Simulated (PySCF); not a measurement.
The aim was a calculation of methylenecyclopropane (C4H6), singlet, geometry from GFN2-xTB with PySCF with WB97X/6-31G*.

The PySCF input:
```python
from pyscf import gto, scf, dft

mol = gto.M(
    atom='''
C    -0.001293   -0.002752    0.320815
C     0.004760   -0.750843   -0.937433
C     0.002744    0.766812   -0.924425
C    -0.006562   -0.013963    1.627915
H    -0.897060   -1.263299   -1.242085
H     0.910337   -1.260961   -1.234780
H     0.906956    1.284356   -1.212962
H    -0.900441    1.282018   -1.220268
H    -0.007627   -0.936362    2.186569
H    -0.010064    0.898719    2.202298
''',
    basis='6-31g*',
    charge=0,
    spin=0,
    verbose=4,
)

mf = dft.RKS(mol)
mf.xc = 'wb97x'
mf.omega = 0
mf.kernel()
```

The log (banner, timings and long lists left out):

```
PySCF version 2.14.0

[INPUT] verbose = 4
[INPUT] num. atoms = 10
[INPUT] num. electrons = 30
[INPUT] charge = 0
[INPUT] spin (= nelec alpha-beta = 2S) = 0
[INPUT] symmetry False subgroup None
[INPUT] Mole.unit = angstrom
[INPUT] Symbol           X                Y                Z      unit          X                Y                Z       unit  Magmom
[INPUT]  1 C     -0.001293000000  -0.002752000000   0.320815000000 AA   -0.002443415879  -0.005200526295   0.606252486652 Bohr   0.0
[INPUT]  2 C      0.004760000000  -0.750843000000  -0.937433000000 AA    0.008995096353  -1.418887632547  -1.771491630129 Bohr   0.0
[INPUT]  3 C      0.002744000000   0.766812000000  -0.924425000000 AA    0.005185408486   1.449064669030  -1.746910072701 Bohr   0.0
[INPUT]  4 C     -0.006562000000  -0.013963000000   1.627915000000 AA   -0.012400382829  -0.026386245877   3.076313504071 Bohr   0.0
[INPUT]  5 H     -0.897060000000  -1.263299000000  -1.242085000000 AA   -1.695197717302  -2.387289123437  -2.347200473430 Bohr   0.0
[INPUT]  6 H      0.910337000000  -1.260961000000  -1.234780000000 AA    1.720287611058  -2.382870943758  -2.333396024090 Bohr   0.0
[INPUT]  7 H      0.906956000000   1.284356000000  -1.212962000000 AA    1.713898447031   2.427081086442  -2.292165979505 Bohr   0.0
[INPUT]  8 H     -0.900441000000   1.282018000000  -1.220268000000 AA   -1.701586881329   2.422662906763  -2.305972318571 Bohr   0.0
[INPUT]  9 H     -0.007627000000  -0.936362000000   2.186569000000 AA   -0.014412941152  -1.769467733450   4.132016562464 Bohr   0.0
[INPUT] 10 H     -0.010064000000   0.898719000000   2.202298000000 AA   -0.019018203718   1.698332772943   4.161740064677 Bohr   0.0

nuclear repulsion = 110.00100065848
number of shells = 36
number of NR pGTOs = 132
number of NR cGTOs = 68
basis = 6-31g*
ecp = {}

******** <class 'pyscf.dft.rks.RKS'> ********
method = RKS
initial guess = minao
damping factor = 0
level_shift factor = 0
DIIS = <class 'pyscf.scf.diis.CDIIS'>
diis_start_cycle = 1
diis_space = 8
diis_damp = 0
SCF conv_tol = 1e-09
SCF conv_tol_grad = None
SCF max_cycles = 50
direct_scf = True
direct_scf_tol = 1e-13
XC library pyscf.dft.libxc version 7.1.2
    S. Lehtola, C. Steigemann, M. J. T. Oliveira, and M. A. L. Marques,  SoftwareX 7, 1–5 (2018)
XC functionals = wb97x
    J.-D. Chai and M. Head-Gordon,  J. Chem. Phys. 128, 084106 (2008)
radial grids:
    Treutler-Ahlrichs [JCP 102, 346 (1995); DOI:10.1063/1.469408] (M4) radial grids

becke partition: Becke, JCP 88, 2547 (1988); DOI:10.1063/1.454033
pruning grids: <function nwchem_prune>
grids dens level: 3
symmetrized grids: False
atomic radii adjust function: <function treutler_atomic_radii_adjust>
small_rho_cutoff = 0
Set gradient conv threshold to 3.16228e-05
Initial guess from minao.
tot grids = 115320
init E= -172.156391005865
  HOMO = -0.576628995933096  LUMO = -0.249243110532255  gap/eV = 8.90862
cycle= 1 E= -171.472448603809  delta_E= 0.684  |g|= 0.476  |ddm|= 2.95
  HOMO = -0.503780144678555  LUMO = 0.049918440903034  gap/eV = 15.06691
cycle= 2 E= -171.550132916186  delta_E= -0.0777  |g|= 0.152  |ddm|= 0.533
  HOMO = -0.556395697834509  LUMO = 0.0131357939606866  gap/eV = 15.49774
cycle= 3 E= -171.557884529904  delta_E= -0.00775  |g|= 0.0597  |ddm|= 0.191
  HOMO = -0.541923341278779  LUMO = 0.030610293855013  gap/eV = 15.57943
cycle= 4 E= -171.558995253885  delta_E= -0.00111  |g|= 0.00971  |ddm|= 0.0656
  HOMO = -0.538750665953906  LUMO = 0.0334318005922833  gap/eV = 15.56988
cycle= 5 E= -171.559040399519  delta_E= -4.51e-05  |g|= 0.00349  |ddm|= 0.0163
  HOMO = -0.539350526671852  LUMO = 0.0330706305245423  gap/eV = 15.57637
cycle= 6 E= -171.559046112536  delta_E= -5.71e-06  |g|= 0.00101  |ddm|= 0.00712
  HOMO = -0.539190516226652  LUMO = 0.033179097428111  gap/eV = 15.57497
cycle= 7 E= -171.559046779752  delta_E= -6.67e-07  |g|= 0.000474  |ddm|= 0.00221
  HOMO = -0.539193268344651  LUMO = 0.0331872279761138  gap/eV = 15.57527
cycle= 8 E= -171.559046950524  delta_E= -1.71e-07  |g|= 0.000167  |ddm|= 0.00116
  HOMO = -0.539187484927223  LUMO = 0.0331862565098979  gap/eV = 15.57508
cycle= 9 E= -171.559046975984  delta_E= -2.55e-08  |g|= 4.12e-05  |ddm|= 0.000462
  HOMO = -0.539192212508151  LUMO = 0.0331853325497016  gap/eV = 15.57519
cycle= 10 E= -171.559046977703  delta_E= -1.72e-09  |g|= 1.02e-05  |ddm|= 0.000137
  HOMO = -0.539194049790293  LUMO = 0.0331844154141505  gap/eV = 15.57521
cycle= 11 E= -171.559046977797  delta_E= -9.4e-11  |g|= 1.49e-06  |ddm|= 3.64e-05
  HOMO = -0.539194512900727  LUMO = 0.0331840193326762  gap/eV = 15.57521
Extra cycle  E= -171.559046977799  delta_E= -1.88e-12  |g|= 6.58e-07  |ddm|= 2.3e-06
converged SCF energy = -171.559046977799
```

Problem. Diagnose this run.

Solution. mf.omega = 0 was set on a range-separated functional. The run ends without an error, but with the wrong result: -171.55905 Eh against -155.91500 Eh for the correct input (-15.64 Eh). Mend: drop the line.
```diff
 mf.xc = 'wb97x'
-mf.omega = 0
 mf.kernel()
```
